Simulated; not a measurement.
# Ligand exchange: B(CH3)2Cl + NH3 → B(CH3)2(NH2) + HCl

Species: B(CH3)2Cl, singlet; NH3 (ammonia) `N`, singlet; B(CH3)2(NH2), singlet; HCl (hydrogen chloride), singlet. The partners trade Cl for NH2: B–Cl and H–NH2 bonds give way to B–NH2 and H–Cl.

Shapes, held fixed at every level: PBE0-D4/def2-TZVP. Programs: an electronic-structure code. The zero-point and thermal change to 298 K, harmonic and unscaled (PBE0-D4/def2-TZVP), is -3.1 kJ/mol.

```csv
level,kind,ΔH(298 K) (kJ/mol),less CCSD(T)/CBS estimate
HF/def2-SVP,Hartree–Fock,-33.0,-2.5
HF/def2-TZVPP,Hartree–Fock,-29.2,+1.3
PBE0-D4/def2-TZVPP,global hybrid,-30.0,+0.5
r2SCAN0-D4/def2-TZVPP,global hybrid,-29.0,+1.5
wB97X-V/def2-TZVPP,range-separated hybrid,-29.9,+0.6
MP2/def2-SVP,perturbation theory,-37.7,-7.2
MP2/def2-TZVPP,perturbation theory,-29.5,+1.0
CCSD(T)/CBS estimate,coupled cluster or CI,-30.5,0.0
```

The highest level, CCSD(T)/CBS estimate, gives ΔH(298 K) = -30.5 kJ/mol; the levels span -37.7 to -29.0. The column of differences is taken from that level and isn't an error. No measured value is set beside it here. The CBS estimate extrapolates MP2 from def2-TZVPP and def2-QZVPP and adds CCSD(T) − MP2 in the triple-zeta set, cores frozen.

Timing: 24 of the runs behind this (inputs of 2 to 12 atoms) took 0.1 s to 3.2 min of wall time each (median 1.9 s), on 2 to 4 threads of AMD EPYC 7R13 or Arm Neoverse V1 (where recorded). Some hosts were shared, so the times are rough. The program was a development build.
